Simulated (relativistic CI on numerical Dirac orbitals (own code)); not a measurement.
What each ingredient does to the levels of Ds52+

Base calculation: Dirac-Coulomb-Breit CI, separate exchange-only KLI orbitals for each configuration, QED by a radiative potential, unscaled Slater integrals.

CI space (outside the closed core [Ar] 3d10): 4s²4p⁶4d¹⁰4f¹², 4s²4p⁶4d⁹4f¹³, 4s²4p⁶4d¹⁰4f¹¹5s, 4s²4p⁶4d⁸4f¹⁴, 4s²4p⁶4d¹⁰4f¹⁰5s², 4s²4p⁵4d¹⁰4f¹³, 4s²4p⁶4d¹⁰4f¹¹5p, 4s²4p⁶4d¹⁰4f¹⁰5s5p, 4s²4p⁶4d⁹4f¹²5s, 4s²4p⁴4d¹⁰4f¹⁴, 4s²4p⁶4d⁸4f¹³5s, 4s4p⁶4d¹⁰4f¹³, 4s²4p⁶4d¹⁰4f¹¹5f, 4s²4p⁵4d¹⁰4f¹¹5s², 4p⁶4d¹⁰4f¹⁴, 4s4p⁶4d⁹4f¹⁴. Levels of other configurations are missing.

Variants: (1) configuration mixing switched off. Shifts of the energy above 4s²4p⁶4d¹⁰4f¹² ³H6, in eV, for the lowest level and the first level of each name with at least 55 % of one term (blank where a level changes its place among those of its configuration and J or its character, or is not in the variant):

```tsv
Level	Base	Δ(1)
4s²4p⁶4d¹⁰4f¹² ³H6	0.000	0.000
4s²4p⁶4d¹⁰4f¹² ³F4	1.995	+0.224
4s²4p⁶4d¹⁰4f¹² ³P0	23.162	+1.074
4s²4p⁶4d¹⁰4f¹² ³H5	33.586	-0.016
4s²4p⁶4d¹⁰4f¹² ³F3	36.962	+0.173
4s²4p⁶4d¹⁰4f¹² ³P2	44.070	+0.376
4s²4p⁶4d¹⁰4f¹² ¹I6	45.619	+0.017
4s²4p⁶4d¹⁰4f¹² ³P1	48.904	+0.508
4s²4p⁶4d¹⁰4f¹² ³H4	69.500	+0.059
4s²4p⁶4d¹⁰4f¹² ¹S0	92.935	+1.168
4s²4p⁶4d¹⁰4f¹¹5s ⁵I°8	425.649	+0.015
4s²4p⁶4d¹⁰4f¹¹5s ³I°7	428.633	+0.015
4s²4p⁶4d¹⁰4f¹¹5s ³D°3	443.869	+0.605
4s²4p⁶4d¹⁰4f¹¹5s ⁵I°7	459.481	+0.012
4s²4p⁶4d¹⁰4f¹¹5s ³P°0	473.642	+0.534
4s²4p⁶4d¹⁰4f¹¹5s ³I°6	474.919	+0.154
4s²4p⁶4d¹⁰4f¹¹5s ³L°9	476.254	-0.074
4s²4p⁶4d¹⁰4f¹¹5s ⁵D°4	477.116	+0.525
4s²4p⁶4d⁹4f¹³ ³H°6	494.870	-0.087
```

At this charge energies of transitions that change n are usually good to better than 1 %, and those within a shell (Δn = 0) to a few per cent.

Ionisation energy from the two ground configurations alone: base 3005.59 eV.

LS names give the leading component of a level, which can be under half, so a name can repeat, a term be missing and a line seem to break the LS rules.

Time and hardware: two timed runs behind this took 1.8 s of wall time each, on one thread (processor not recorded).
